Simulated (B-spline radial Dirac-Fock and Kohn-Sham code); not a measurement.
## Magnetic form factor of the 5f shell of Md¹⁹⁺

System: the Md¹⁹⁺ ion, configuration [Xe] 4f14 5d10 5f2 6s2.

These are calculated numbers from a B-spline atomic structure program; the model is configuration-average Dirac-Fock orbitals. ⟨j_K⟩ is the integral of the 5f radial density with the spherical Bessel function j_K(4πsr), s = sin θ/λ.

Hund's rules give S = 1, L = 5, J = 4 for 5f2, so g = 0.800, and the dipole approximation is F = ⟨j0⟩ + C₂⟨j2⟩ with C₂ = (2 − g)/g = 1.500.

```csv
s (Å⁻¹),⟨j0⟩,⟨j2⟩,⟨j4⟩,⟨j6⟩,F (dipole)
0,1.0000,0.0000,0.0000,0.0000,1.0000
0.06,0.9816,0.0073,0.0000,0.0000,0.9926
0.08,0.9675,0.0129,0.0001,0.0000,0.9869
0.1,0.9497,0.0199,0.0001,0.0000,0.9796
0.13,0.9162,0.0329,0.0004,0.0000,0.9657
0.16,0.8756,0.0485,0.0009,0.0000,0.9484
0.2,0.8118,0.0723,0.0021,0.0000,0.9203
0.25,0.7202,0.1051,0.0049,0.0001,0.8778
0.32,0.5795,0.1514,0.0118,0.0005,0.8065
0.4,0.4175,0.1967,0.0246,0.0017,0.7126
0.5,0.2387,0.2312,0.0473,0.0053,0.5854
0.63,0.0748,0.2318,0.0818,0.0147,0.4225
0.79,-0.0160,0.1799,0.1160,0.0338,0.2537
0.99,-0.0191,0.0905,0.1267,0.0610,0.1166
1.24,0.0233,0.0149,0.0955,0.0809,0.0456
1.56,0.0452,-0.0066,0.0391,0.0718,0.0354
```

Radial moments of the shell: ⟨r²⟩ = 0.6988, ⟨r⁴⟩ = 0.7242, ⟨r⁶⟩ = 1.024 in powers of bohr.
